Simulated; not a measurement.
At4.5+, 80.5 electrons, occupied as [Xe] 4f14 5d10 6p(up 1, down 1) 6s(up 0.5, down 0) (fractional occupations, a model configuration).

All-electron calculation, scalar-relativistic Kohn-Sham, r2SCAN, spin-polarised, spherical densities, finite nucleus; meta-GGA in the generalised Kohn-Sham scheme; Fermi nuclear charge, rms radius 5.5391 fm. Program: a radial shooting solver on a logarithmic mesh with Libxc functionals.

Energy parts (eV):
total: -621983.05
kinetic: 710138.48
electron-nucleus: -1553990.97
Hartree: 233026.41
exchange-correlation: -11156.97

Orbitals (lengths in bohr, moments of r in powers of bohr; r(90%) holds 90 % of the orbital's charge):
orbital,occ.,eigenvalue (eV),<r>,r(90%)
1s up,1,-96024.10,0.01529,0.0281
1s down,1,-96024.08,0.01529,0.0281
2s up,1,-17483.22,0.06430,0.100
2s down,1,-17483.22,0.06430,0.100
2p up,3,-14879.00,0.05883,0.0961
2p down,3,-14878.99,0.05883,0.0961
3s up,1,-4317.552,0.1658,0.243
3s down,1,-4317.537,0.1658,0.243
3p up,3,-3575.689,0.1684,0.252
3p down,3,-3575.675,0.1684,0.252
3d up,5,-2850.941,0.1529,0.237
3d down,5,-2850.927,0.1529,0.237
4s up,1,-1063.882,0.3632,0.520
4s down,1,-1063.844,0.3631,0.519
4p up,3,-819.9203,0.3880,0.561
4p down,3,-819.8792,0.3880,0.561
4d up,5,-546.5473,0.4061,0.603
4d down,5,-546.5002,0.4061,0.603
4f up,7,-248.0399,0.4177,0.656
4f down,7,-247.9920,0.4176,0.656
5s up,1,-240.8504,0.7905,1.12
5s down,1,-240.7740,0.7904,1.12
5p up,3,-170.4902,0.8938,1.28
5p down,3,-170.4047,0.8931,1.28
5d up,5,-90.8956,1.101,1.62
5d down,5,-90.6612,1.097,1.62
6s up,0.5,-65.3699,1.789,2.53
6s down,0,-64.4279,1.791,2.54
6p up,1,-48.4749,2.113,2.99
6p down,1,-47.7533,2.131,3.02

The highest occupied level is 6p down at -47.753 eV. The configuration is held as typed, so some empty levels lie below it. The electron density at the nucleus is 3.805e+06 e/bohr^3 (large components only). The density falls to 0.001 e/bohr^3 at r = 3.53 bohr. The spin density at the nucleus is 301.8 e/bohr^3 (1s 1.3, 2s 0.6, 3s 0.4, 4s 0.1, 5s 1.5, 6s 298.0). Spin moment in Bohr magnetons: 0.5.

Time and hardware: the run behind this took 0.36 s on one thread (processor not recorded).
